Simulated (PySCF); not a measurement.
Ionisation of 4-(trifluoromethyl)pyridine

Molecule: 4-(trifluoromethyl)pyridine, `FC(F)(F)c1ccncc1` (C6H4F3N). Non-hydrogen atoms are numbered in `[F:1][C:2]([F:3])([F:4])[c:5]1[cH:6][cH:7][n:8][cH:9][cH:10]1`. These are map numbers, not IUPAC locants.

Computed at ωB97X-D3(BJ)/ma-def2-SVP // PBE0-D3(BJ)/def2-SVP with PySCF (density fitting, grid level 2). Thermal corrections: PBE0-D3(BJ)/def2-SVP frequencies, unscaled, ideal gas at 298.15 K and 1 bar, quasi-RRHO entropy.

Frontier levels of the parent: HOMO -10.52 eV, LUMO 0.32 eV.

Oxidation to the radical cation:
* Vertical ionisation energy (electronic): 10.36 eV
* Adiabatic ionisation energy (with zero-point energy): 9.68 eV
* Adiabatic, electronic part: 9.73 eV
* Vertical gap at the product's structure: 9.22 eV
* Inner reorganisation energy (four-point): 1143 meV
* Relaxation of product / of parent: 624 / 519 meV
* ⟨S²⟩ of the product: 0.759
* Largest spin populations: N8 0.89, C10 0.09, C6 0.09
* Largest changes of atomic charge: N8 0.41, H (on C9) 0.09, H (on C7) 0.09
* Distances that move most (Å): N8–C9 1.329 → 1.305; C7–N8 1.331 → 1.308; C2–C5 1.506 → 1.528; C2–F4 1.336 → 1.324

Measured values (NIST Chemistry WebBook, evaluated or the median of agreeing entries): vertical ionisation energy 10.10 eV (computed 10.36, difference 0.26).

Note: ma-def2-SVP is a small basis, whose errors can reach tens of kJ/mol.

The PySCF run behind this (14 atoms in its input) took 73 min on one thread of Arm Neoverse N1, with a peak memory of 1.2 GiB. The host was shared with other jobs, which can slow a run.
